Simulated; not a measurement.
`C=[C](N)[AlH2]` + H₂S → `C=[C]([AlH2])S` + NH₃ at 600 K and 1 bar (substitution at a C–N bond).

Program: an electronic-structure code. Geometries: PBE0-D4/def2-TZVP. ΔE: electronic, gas phase. CBS: MP2 limit from def2 TZ/QZ plus the TZ coupled-cluster correction, frozen cores. This one scheme is used for every species. One conformer a species, not always the lowest.

| species | CCSD(T)/CBS energy (Eh) | H − E (kJ/mol) | S (J/(mol·K)) |
| --- | --- | --- | --- |
| `C=[C](N)[AlH2]` | -376.39051 | 246.1 | 403.9 |
| H₂S | -398.97279 | 60.8 | 230.9 |
| `C=[C]([AlH2])S` | -718.86204 | 200.2 | 413.0 |
| NH₃ | -56.50880 | 112.4 | 219.5 |

H − E and S are ideal-gas, rigid-rotor, harmonic terms from PBE0-D4/def2-TZVP, for one conformer and one mirror image of each species. 1 Eh = 2625.50 kJ/mol, R = 8.31446 J/(mol·K).

Q: By hand: ΔE, ΔH, ΔS and ΔG.

A: ΔE = (-718.86204) + (-56.50880) − (-376.39051) − (-398.97279) = -0.00754 Eh = -19.8 kJ/mol. Δ(H − E) = 200.2 + 112.4 − 246.1 − 60.8 = 5.7, so ΔH = -14.1 kJ/mol. ΔS = 413.0 + 219.5 − 403.9 − 230.9 = -2.3 J/(mol·K). ΔG = -14.1 − 600 × (-2.3)/1000 = -12.7 kJ/mol.

Q: By hand: the equilibrium constant, and the temperature at which ΔG would vanish if ΔH and ΔS stayed fixed.

A: log₁₀ K = −ΔG/(RT ln 10) = 1.1. ΔG = 0 at ΔH/ΔS = 6130 K, far beyond where these terms or the molecules hold.

The number of gas molecules stays the same, so ΔS is small and ΔH decides. A doubt of 5 kJ/mol in ΔE shifts log₁₀ K by 0.4 here. Other conformers and mirror images would add mixing entropy, several J/(mol·K) or more a flexible species. These are equilibria of isolated gas molecules and say nothing of rates. Largest T1 diagnostic: 0.012 (customary marks: 0.02 for closed shells, 0.045 for open ones).

Wall-clock times of runs on species here (3 to 10 atoms): PBE0-D4/def2-TZVP relaxation (4 runs), 0.6 to 33 s each; PBE0-D4/def2-TZVP vibrational analysis (4 runs), 2.9 s to 2.6 min each. They ran on 2 threads of various AMD EPYC and Arm Neoverse processors (where recorded). Some hosts were shared, and the program was a development build.
